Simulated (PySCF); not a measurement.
PySCF job for Ga(H)2(Cl)(SH2) (ClGaH4S), SMILES S.[Cl][GaH2] (of its parts, which are bonded in the computed structure), neutral, multiplicity 1, TDDFT-CAM-B3LYP/def2-SVPD. Coordinates come from a PBE-D3(BJ)/def2-SVP optimisation.

```python
import numpy as np
from pyscf import gto, scf, dft, tdscf

mol = gto.M(
    atom='''
    Ga    0.87694168    0.03909498   -0.11211736
    H     1.60123826   -1.27362716    0.36027385
    H     1.39235930    1.52534808   -0.07699285
    Cl   -0.68902633   -0.32195623   -1.65018516
    S    -0.95987196    0.18197554    1.80782987
    H    -1.33363517    1.44950096    1.47378247
    H    -1.77375533   -0.35151881    0.84644446
    ''',
    basis='def2-SVPD',
    charge=0,
    spin=0,
    max_memory=1600,
    verbose=4,
)
mf = dft.RKS(mol, xc='cam-b3lyp').density_fit(auxbasis='def2-universal-jkfit')
mf.grids.level = 3
mf.conv_tol = 1e-9
mf.max_cycle = 100
mf.kernel()
mf.grids = dft.Grids(mol).set(level=1).build(with_non0tab=True)  # coarser grid for the response kernel
td = tdscf.TDDFT(mf)
td.singlet = True
td.nstates = 10
td.conv_tol = 1e-4
td.kernel(x0=td.get_init_guess(mf, 15))
td.analyze()
tt = tdscf.TDA(mf)
tt.singlet = False
tt.nstates = 4
tt.conv_tol = 1e-4
tt.kernel(x0=tt.get_init_guess(mf, 9))
tt.analyze(verbose=3)
```

Output:

```
PySCF version 2.14.0

[INPUT] verbose = 4
[INPUT] num. atoms = 7
[INPUT] num. electrons = 68
[INPUT] charge = 0
[INPUT] spin (= nelec alpha-beta = 2S) = 0
[INPUT] symmetry False subgroup None
[INPUT] Mole.unit = angstrom
[INPUT] Symbol           X                Y                Z      unit          X                Y                Z       unit  Magmom
[INPUT]  1 Ga     0.876941680000   0.039094980000  -0.112117360000 AA    1.657179602416   0.073878805045  -0.211871104209 Bohr   0.0
[INPUT]  2 H      1.601238260000  -1.273627160000   0.360273850000 AA    3.025901771575  -2.406806517208   0.680818906343 Bohr   0.0
[INPUT]  3 H      1.392359300000   1.525348080000  -0.076992850000 AA    2.631177743991   2.882490115831  -0.145495400050 Bohr   0.0
[INPUT]  4 Cl    -0.689026330000  -0.321956230000  -1.650185160000 AA   -1.302071056314  -0.608409098797  -3.118398007222 Bohr   0.0
[INPUT]  5 S     -0.959871960000   0.181975540000   1.807829870000 AA   -1.813895119049   0.343883931970   3.416303334108 Bohr   0.0
[INPUT]  6 H     -1.333635170000   1.449500960000   1.473782470000 AA   -2.520205221388   2.739159831694   2.785045235485 Bohr   0.0
[INPUT]  7 H     -1.773755330000  -0.351518810000   0.846444460000 AA   -3.351911785688  -0.664274278533   1.599548209055 Bohr   0.0

nuclear repulsion = 327.042431469676
number of shells = 52
number of NR pGTOs = 210
number of NR cGTOs = 124
basis = def2-SVPD
ecp = {}


[settings echo left out]
init E= -2784.65357859422
  HOMO = -0.326256829295289  LUMO = -0.0138443132478154  gap/eV = 8.50118
cycle= 1 E= -2785.27685357056  delta_E= -0.623  |g|= 0.545  |ddm|=  2.5
  HOMO = -0.300497752985619  LUMO = -0.014684509277914  gap/eV = 7.77737
cycle= 2 E= -2785.28219503486  delta_E= -0.00534  |g|= 0.606  |ddm|= 1.06
  HOMO = -0.339362484380664  LUMO = -0.00183274452851734  gap/eV = 9.18465
cycle= 3 E= -2785.33224327153  delta_E= -0.05  |g|= 0.0334  |ddm|= 0.522
  HOMO = -0.34613315095624  LUMO = 0.00202686270581554  gap/eV = 9.47392
cycle= 4 E= -2785.33250195954  delta_E= -0.000259  |g|= 0.0139  |ddm|= 0.0606
  HOMO = -0.3449938044434  LUMO = 0.00226559902013923  gap/eV = 9.44941
cycle= 5 E= -2785.33255638977  delta_E= -5.44e-05  |g|= 0.0024  |ddm|= 0.0218
  HOMO = -0.3452204492097  LUMO = 0.00217932007049004  gap/eV = 9.45323
cycle= 6 E= -2785.33255859333  delta_E= -2.2e-06  |g|= 0.000814  |ddm|= 0.00477
  HOMO = -0.345138586256388  LUMO = 0.00216843492704921  gap/eV = 9.45071
cycle= 7 E= -2785.33255885024  delta_E= -2.57e-07  |g|= 0.000143  |ddm|= 0.0014
  HOMO = -0.345145385344991  LUMO = 0.00217252687787939  gap/eV = 9.45100
cycle= 8 E= -2785.33255885937  delta_E= -9.14e-09  |g|= 5.22e-05  |ddm|= 0.000324
  HOMO = -0.345143863201467  LUMO = 0.00216895784674431  gap/eV = 9.45086
cycle= 9 E= -2785.33255886055  delta_E= -1.18e-09  |g|= 9.08e-06  |ddm|= 0.000122
  HOMO = -0.345145407889882  LUMO = 0.00216949166821623  gap/eV = 9.45092
cycle= 10 E= -2785.33255886059  delta_E= -4.14e-11  |g|= 2.68e-06  |ddm|= 2.05e-05
  HOMO = -0.345144978600989  LUMO = 0.00216940194682547  gap/eV = 9.45091
Extra cycle  E= -2785.33255886059  delta_E= -1.82e-12  |g|= 1.59e-06  |ddm|= 5.9e-06
converged SCF energy = -2785.33255886059
tot grids = 29936


******** <class 'pyscf.tdscf.rks.TDDFT'> for <class 'pyscf.df.df_jk.DFRKS'> ********
nstates = 10 singlet
deg_eia_thresh = 1.000e-03
wfnsym = None
conv_tol = 0.0001
eigh lindep = 1e-12
eigh level_shift = 0
eigh max_cycle = 100


Excitation energies (eV)
[6.40664952 6.46354383 6.85820945 6.92017892 7.00695008 7.14335261
 7.34684498 7.40417003 7.70753819 7.7300025 ]

** Singlet excitation energies and oscillator strengths **
Excited State   1:      6.40665 eV    193.52 nm  f=0.0007
      34 -> 35       -0.41615
      34 -> 36        0.41781
      34 -> 37       -0.26113
      34 -> 38        0.12639
Excited State   2:      6.46354 eV    191.82 nm  f=0.0089
      30 -> 35        0.15457
      30 -> 36       -0.14955
      30 -> 37       -0.22977
      33 -> 35       -0.30519
      33 -> 36        0.35318
      33 -> 37        0.31825
      34 -> 35       -0.11725
      34 -> 36        0.13274
Excited State   3:      6.85821 eV    180.78 nm  f=0.0318
      34 -> 35        0.29887
      34 -> 36        0.48477
      34 -> 37        0.16392
      34 -> 38       -0.31297
Excited State   4:      6.92018 eV    179.16 nm  f=0.0297
      30 -> 35        0.16769
      30 -> 36        0.10646
      33 -> 35       -0.48744
      33 -> 36       -0.38699
      33 -> 40        0.11324
      34 -> 37        0.11885
Excited State   5:      7.00695 eV    176.94 nm  f=0.0041
      33 -> 35        0.11549
      34 -> 35       -0.42577
      34 -> 36       -0.10501
      34 -> 37        0.43212
      34 -> 38       -0.25332
Excited State   6:      7.14335 eV    173.57 nm  f=0.0710
      30 -> 36        0.17212
      30 -> 37        0.10505
      33 -> 35       -0.24139
      33 -> 36        0.38005
      33 -> 37       -0.44719
      33 -> 38        0.10723
Excited State   7:      7.34684 eV    168.76 nm  f=0.0461
      33 -> 38       -0.15477
      34 -> 36        0.17794
      34 -> 37        0.40167
      34 -> 38        0.47505
      34 -> 43        0.10150
Excited State   8:      7.40417 eV    167.45 nm  f=0.0773
      30 -> 36       -0.10811
      33 -> 36       -0.12066
      33 -> 38        0.59306
      33 -> 41        0.10089
      33 -> 43        0.14556
      34 -> 38        0.11264
Excited State   9:      7.70754 eV    160.86 nm  f=0.0128
      31 -> 35       -0.38495
      31 -> 36        0.37205
      31 -> 37       -0.22428
      31 -> 38        0.10869
      32 -> 35       -0.21367
      32 -> 36        0.19281
      32 -> 37       -0.10122
Excited State  10:      7.73000 eV    160.39 nm  f=0.0601
      30 -> 36       -0.10012
      31 -> 35       -0.21751
      31 -> 36        0.18491
      32 -> 35        0.41642
      32 -> 36       -0.33387
      32 -> 37        0.20314
      32 -> 38       -0.15072

** Transition electric dipole moments (AU) **
state          X           Y           Z        Dip. S.      Osc.
  1         0.0492     -0.0280     -0.0353      0.0045      0.0007
  2        -0.1578     -0.0234      0.1747      0.0560      0.0089
  3         0.0718     -0.4269     -0.0425      0.1892      0.0318
  4        -0.2119     -0.0350      0.3595      0.1754      0.0297
  5         0.1128     -0.0116     -0.1045      0.0238      0.0041
  6        -0.3265      0.1121      0.5353      0.4058      0.0710
  7        -0.0630      0.4859     -0.1265      0.2561      0.0461
  8         0.4964      0.0945     -0.4132      0.4261      0.0773
  9        -0.2043      0.0630      0.1478      0.0676      0.0128
 10         0.4429     -0.0110     -0.3477      0.3172      0.0601

** Transition velocity dipole moments (imaginary part, AU) **
state          X           Y           Z        Dip. S.      Osc.
  1         0.0116     -0.0066     -0.0082      0.0002      0.0007
  2        -0.0386     -0.0079      0.0421      0.0033      0.0093
  3         0.0186     -0.1095     -0.0100      0.0124      0.0329
  4        -0.0538     -0.0095      0.0936      0.0117      0.0308
  5         0.0289     -0.0006     -0.0278      0.0016      0.0042
  6        -0.0857      0.0301      0.1407      0.0280      0.0712
  7        -0.0165      0.1326     -0.0337      0.0190      0.0469
  8         0.1346      0.0257     -0.1144      0.0319      0.0781
  9        -0.0574      0.0186      0.0409      0.0053      0.0125
 10         0.1253     -0.0026     -0.0982      0.0254      0.0595

** Transition magnetic dipole moments (imaginary part, AU) **
state          X           Y           Z
  1        -0.7021     -0.3052     -0.5752
  2        -0.5636      0.5228     -0.5102
  3         0.4347      0.1526      0.1265
  4         0.2395     -0.5736     -0.1360
  5         0.7284     -0.0939     -0.8665
  6        -0.0432      1.2604     -0.1094
  7        -0.1538     -0.2768     -0.0023
  8        -0.0761      0.5623     -0.1379
  9         0.5932      0.6182      0.4809
 10         0.3216     -0.9104      0.4044


******** <class 'pyscf.tdscf.rks.TDA'> for <class 'pyscf.df.df_jk.DFRKS'> ********
nstates = 4 triplet
deg_eia_thresh = 1.000e-03
wfnsym = None
conv_tol = 0.0001
eigh lindep = 1e-12
eigh level_shift = 0
eigh max_cycle = 100


Excitation energies (eV)
[6.03849639 6.09729484 6.34627823 6.41534748]

** Triplet excitation energies and oscillator strengths **
Excited State   1:      6.03850 eV    205.32 nm  f=0.0000
Excited State   2:      6.09729 eV    203.34 nm  f=0.0000
Excited State   3:      6.34628 eV    195.37 nm  f=0.0000
Excited State   4:      6.41535 eV    193.26 nm  f=0.0000
```

The run converged.
